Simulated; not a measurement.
Au LV, configuration [Ar] 3d7 (the NIST ground configuration).

Calculated with a radial shooting solver on a logarithmic mesh with Libxc functionals: scalar-relativistic Kohn-Sham, SCAN, spin-polarised, spherical densities, finite nucleus; open shells are filled with parallel spins first (spin-orbit coupling, left out, can overturn this in heavy ions); meta-GGA in the generalised Kohn-Sham scheme; Fermi nuclear charge, rms radius 5.4371 fm.

Energy parts (hartree):
total: -16483.9311
kinetic: 18691.1238
electron-nucleus: -37457.7218
Hartree: 2521.2919
exchange-correlation: -238.6250

Orbitals (lengths in bohr, moments of r in powers of bohr; r(max) is where P^2 peaks):
orbital,occ.,eigenvalue (hartree),<r^2>,<1/r>,r(max),<r^4>
1s up,1,-3094.780,0.0003932,95.72,0.01042,4.249e-07
1s down,1,-3094.756,0.0003932,95.72,0.01042,4.249e-07
2s up,1,-646.6845,0.005944,22.55,0.06003,0.00006103
2s down,1,-646.0933,0.005937,22.57,0.06001,0.00006089
2p up,3,-575.8133,0.004995,20.04,0.04971,0.00004928
2p down,3,-575.3062,0.004987,20.06,0.04968,0.00004912
3s up,1,-235.9766,0.03595,8.677,0.1662,0.001910
3s down,1,-235.1656,0.03607,8.655,0.1664,0.001923
3p up,3,-215.0666,0.03624,7.952,0.1647,0.002010
3p down,3,-214.2560,0.03638,7.932,0.1649,0.002025
3d up,5,-194.6637,0.02915,7.482,0.1329,0.001430
3d down,2,-193.6809,0.02928,7.470,0.1329,0.001445

The highest occupied level is 3d down at -5270.3 eV. Spin moment in Bohr magnetons: 3.

Run time: the run behind this took 0.12 s of wall time on one thread (processor not recorded).
